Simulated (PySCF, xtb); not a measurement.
4,4-difluoro-1,3-dioxolane (C3H4F2O2), SMILES FC1(F)COCO1.

GFN2-xTB in xtb at its own geometry gives an orbital gap of 10.89 eV and a dipole moment of 2.77 D.

Geometry: PBE0-D3(BJ)/def2-SVP. The values are those of a single conformer.

Problem. What does PySCF with PBE/def2-TZVP give? (The exact figures need the calculation; the answer reports its results.)

Solution. gap 7.26 eV (levels -6.79 and 0.47 eV), dipole 1.99 D.
